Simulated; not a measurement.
Consider the ligand exchange at a B–C bond: `BC(=O)O` + `OC[SiH](F)F` → `BOC[SiH](F)F` + `O=CO`.

Isolated molecules relaxed with PBE0-D4/def2-TZVP; ΔE leaves out vibrations. CBS: MP2 limit from def2 TZ/QZ plus the TZ coupled-cluster correction, frozen cores. This one scheme is used for every species. DFT in def2-TZVPP. Each species was taken in one conformer, which may not be the lowest.

| species | r2SCAN-D4 energy (Eh) |
| --- | --- |
| `BC(=O)O` | -215.16784 |
| `OC[SiH](F)F` | -605.02606 |
| `BOC[SiH](F)F` | -630.49561 |
| `O=CO` | -189.75270 |

(1) Work out ΔE.

Largest T1 diagnostic among the species: 0.019.

## Answers

(1) ΔE = (-630.49561) + (-189.75270) − (-215.16784) − (-605.02606) = -0.05441 Eh = -142.9 kJ/mol. CCSD(T)/CBS gives -148.0 kJ/mol.

From PBE to PBE0 (25 % exact exchange), in def2-TZVPP and without D4, ΔE moves by −4.6 kJ/mol.

Wall-clock times of runs on species here: PBE0-D4/def2-TZVP vibrational analysis (2 runs), 51 to 59 s each. They ran on 2 threads of AMD EPYC or Arm Neoverse V1. Shared hosts; development build.
